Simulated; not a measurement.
Reactions of C$_{3}$H$_{8}$AlF (`CC[CH2][AlH][F]`).

Isolated molecules relaxed with PBE0-D4/def2-TZVP; ΔE leaves out vibrations. CCSD(T)/CBS is the MP2 limit (def2-TZVPP, def2-QZVPP) plus CCSD(T) − MP2 in def2-TZVPP, frozen cores. This one scheme is used for every species. Functionals use def2-TZVPP. Elements past krypton have def2 core potentials. For I, Sb, Se outer-core shells are correlated without core-valence functions, which leaves a few kJ/mol of doubt a bond. Scalar relativity is left out up to krypton. One conformer a species, not always the lowest. Close contacts that the SMILES don't draw, and that count in the energies: Al···F 1.96 Å in `[F][AlH][SiH2][SiH2][AlH2]`.

```
                                                                             reaction  MP2/CBS(def2) (kJ/mol)  B2PLYP (kJ/mol)  HF/CBS(def2) (kJ/mol)  CCSD(T)/CBS(def2) (kJ/mol)
                                   `CC[CH2][AlH][F]` + H₂Se → `[F][AlH][SeH]` + `CCC`                    -139             -134                   -144                        -135
                  `CC[CH2][AlH][F]` + `C[S][SbH2]` → `C[S][AlH][F]` + `CC[CH2][SbH2]`                     -55              -49                    -48                         -54
                          `CC[CH2][AlH][F]` + `O=C=NCF` → `O=C=[N][AlH][F]` + `CCCCF`                    -188             -183                   -204                        -185
`CC[CH2][AlH][F]` + `O=C[SiH2][SiH2][AlH2]` → `[F][AlH][SiH2][SiH2][AlH2]` + `CCCC=O`                     -89              -82                    -80                         -93
                      `CC[CH2][AlH][F]` + `CN[SiH3]` → `C[N]([SiH3])[AlH][F]` + `CCC`                    -115             -112                   -113                        -112
                       `CC[CH2][AlH][F]` + `Cc1ccccc1` → `CCCCc1ccccc1` + `[F][AlH2]`                      29               37                     31                          30
                           `CC[CH2][AlH][F]` + `CCCCNC` → `C[NH][AlH][F]` + `CCCCCCC`                    -131             -127                   -133                        -128
                                   `CC[CH2][AlH][F]` + CH₃SH → `C[S][AlH][F]` + `CCC`                    -123             -120                   -124                        -120
                          `CC[CH2][AlH][F]` + `N=C(N)O` → `N=[C](N)[AlH][F]` + `CCCO`                      62               60                     67                          58
                                        `CC[CH2][AlH][F]` + HI → `CCCI` + `[F][AlH2]`                      20               30                     29                          25
```

Largest T1 diagnostic: 0.016, for `O=C[SiH2][SiH2][AlH2]`.

Wall times of runs on species here (2 to 24 atoms): PBE0-D4/def2-TZVPP single point (27 runs), 0.3 to 7.5 s each on 2 to 6 threads, plus one NVIDIA H100 GPU for 4 of the runs; PBE0-D4/def2-TZVP relaxation (27 runs), 1.4 s to 2.9 min each on 2 to 6 threads, plus one NVIDIA H100 GPU for 4 of the runs; MP2/def2-QZVPP single point (21 runs), 4.1 to 45 s each on 2 to 6 threads, plus one NVIDIA H100 GPU for 4 of the runs; PBE0-D4/def2-TZVP vibrational analysis (18 runs), 3 s to 3.9 min each on 2 to 4 threads, plus one NVIDIA H100 GPU for one of the runs. They ran on various AMD EPYC, Arm Neoverse and Intel Xeon processors (where recorded). Some hosts and some GPUs were shared with other jobs. The program was a development build.
